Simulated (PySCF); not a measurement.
NICS in rings of unrelated molecules.

Definitions: NICS(0) = −σiso at the ring centroid; NICS(1) = −σiso and NICS(1)zz = −σzz at ±1 Å along the ring normal z. Level: GIAO PBE0/pcSseg-1 (PySCF, non-relativistic, gas phase) on the GFN2-xTB geometries, one conformer each. Atom numbers follow the mapped SMILES.

Question: Order these rings by mean NICS(1)zz, lowest (most negative) first (ppm).
A. ring N3–Si4–C5–C6–Si7 in `[O:1]=[CH:2][N:3]1[SiH2:4][CH2:5][CH2:6][SiH2:7]1`
B. ring C3–C4–C5–C6–S7 in `[N:1]#[C:2][c:3]1[cH:4][cH:5][cH:6][s:7]1`
C. ring C3–C4–C5–C6–C7–C11 in `[CH2:1]=[CH:2][c:3]1[cH:4][cH:5][cH:6][c:7]([C:8](=[O:9])[F:10])[cH:11]1`
D. ring Si3–C4–C5–Si6–O7 in `[CH2:1]=[N:2][Si@H:3]1[CH2:4][CH2:5][SiH2:6][O:7]1`
E. ring P3–C5–C6–P7–C8–C9 in `[CH2:1]=[CH:2][P:3]1(=[CH2:4])[CH2:5][CH2:6][PH:7][CH2:8][CH2:9]1`
F. ring C4–C6–Si7 in `[O:1]=[CH:2][NH:3][C@:4]1([SiH3:5])[CH2:6][SiH2:7]1`
G. ring C3–S4–C5–N6–C7 in `[CH3:1][CH2:2][c:3]1[s:4][cH:5][n:6][c:7]1[Cl:8]`

Answer: B (-27.1), C (-25.5), G (-24.0), F (-16.8), D (-2.5), A (-0.2), E (5.3).

```csv
SMILES,ring,NICS(0),NICS(1),NICS(1)zz,HOMA,rms pucker (Å),ring atoms with four or more neighbours
N#Cc1cccs1,5-membered ring with S; formal bonds all aromatic,-13.4,-11.7,-27.1,0.84,0.00,0
C=Cc1cccc(C(=O)F)c1,6-membered carbocycle; formal bonds all aromatic,-7.7,-10.7,-25.5,0.99,0.00,0
CCc1scnc1Cl,5-membered ring with N and S; formal bonds all aromatic,-11.6,-10.9,-24.0,0.80,0.00,0
O=CN[C@]1([SiH3])C[SiH2]1,3-membered ring with Si; formal bonds all single,-27.4,-8.2,-16.8,–,0.00,3
C=N[Si@H]1CC[SiH2]O1,5-membered ring with O and 2 Si; formal bonds all single,-4.4,-2.4,-2.5,–,0.14,4
O=CN1[SiH2]CC[SiH2]1,5-membered ring with N and 2 Si; formal bonds all single,-4.6,-2.9,-0.2,–,0.17,4
C=CP1(=C)CCPCC1,6-membered ring with 2 P; formal bonds all single,-2.8,-2.0,5.3,–,0.32,5
```

NICS(0) gives another order. The isotropic NICS(1) gives another order. HOMA uses Krygowski's 1993 parameters; it is left out where a ring has a four-coordinate atom, a triple bond, no multiple bond or a kind of bond without parameters. NICS(1) and NICS(1)zz are means over the two faces.

Run times: 7 timed runs behind this (PBE0/pcSseg-1 NMR shielding; inputs of 10 to 23 atoms) took 12 s to 1.7 min of wall time each (median 60 s), on one thread of various Arm Neoverse and Intel Xeon processors (where recorded). Some hosts were shared with other jobs, which can slow a run.
